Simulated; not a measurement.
## What each rung costs, and what it gives

Saddle point of CH2BrF2 (charge -1), singlet ([CH₂F₂ ([F][CH2][F]) + Br]⁻ → [CH₂BrF ([F][CH2][Br]) + F]⁻; bonds formed: C2–Br4; bonds broken: F1–C2), PBE0-D4/def2-TZVPD structure:

F1  (-0.104, -2.062, 0.371)
C2  (-0.008, 0.130, -0.057)
F3  (-0.542, 0.033, -1.270)
Br4  (0.364, 2.231, 0.186)
H5  (0.986, -0.273, 0.023)
H6  (-0.697, -0.059, 0.747)
(Å)

Barriers are electronic and count from the start structure reached by relaxing down the imaginary mode.

Program: an electronic-structure code. Basis: as named in each row. Cores are frozen in the correlated methods. Filled d shells of the heavier atoms are correlated. The def2 sets are not built for correlating such inner shells, so the correlated values are less sure here. B3LYP uses VWN-RPA correlation. Extrapolation: Hartree–Fock as exp(−7.88 √X), correlation as X^−2.97.

Times are rough, for one single point on 4 threads of a shared host (Oxide Virtual Turin-like).

The estimate by CCSD(T) at an estimated basis limit (MP2 extrapolated from triple and quadruple zeta, plus CCSD(T) − MP2 in triple zeta) is 1.839 eV.

| method | basis | time (s) | barrier (eV) | method less estimate |
| --- | --- | --- | --- | --- |
| HF | STO-3G | under 1 | 6.035 | 4.196 |
| SPW92 | def2-SVP | under 1 | 1.981 | 0.141 |
| PBE-D4 | STO-3G | under 1 | 3.176 | 1.337 |
| PBE-D4 | def2-SVP | under 1 | 1.939 | 0.100 |
| B3LYP-D4 | 6-31G | under 1 | 2.229 | 0.390 |
| PBE0-D4 | def2-SVP | under 1 | 2.284 | 0.445 |
| SPW92 | def2-TZVPPD | under 1 | 1.442 | -0.398 |
| PBE-D4 | def2-TZVPPD | 1 | 1.402 | -0.437 |
| BLYP-D4 | def2-TZVPPD | 1 | 1.348 | -0.491 |
| PBE0-D4 | def2-TZVPPD | 2 | 1.759 | -0.081 |
| BHLYP-D4 | def2-TZVPPD | 2 | 1.992 | 0.152 |
| r2SCAN-D4 | def2-TZVPPD | 2 | 1.602 | -0.237 |
| wB97M-V | def2-SVP | 2 | 2.424 | 0.585 |
| B3LYP-D4 | def2-TZVPPD | 2 | 1.649 | -0.190 |
| CAM-B3LYP-D4 | def2-TZVPPD | 2 | 1.808 | -0.032 |
| r2SCAN0-D4 | def2-TZVPPD | 2 | 1.863 | 0.024 |
| RPA on PBE | def2-TZVPPD | 3 | 1.703 | -0.137 |
| CCSD(T) | def2-SVP | 3 | 2.507 | 0.668 |
| B97M-V | def2-TZVPPD | 3 | 1.709 | -0.130 |
| B2PLYP | def2-TZVPPD | 3 | 1.721 | -0.119 |
| PBE-QIDH | def2-TZVPPD | 4 | 1.909 | 0.069 |
| wB97M-V | def2-TZVPPD | 4 | 1.830 | -0.010 |
| wB97X-V | def2-TZVPPD | 4 | 1.862 | 0.023 |
| MP2 | def2-QZVPPD | 10 | 1.787 | -0.052 |
| CCSD(T) | def2-TZVPPD | 77 | 1.816 | -0.023 |

All methods are single points on the PBE0-D4 structures.

No T1 diagnostic of these runs exceeds 0.015.

Labels in which every atom is bracketed show which atoms are joined, not bond orders.
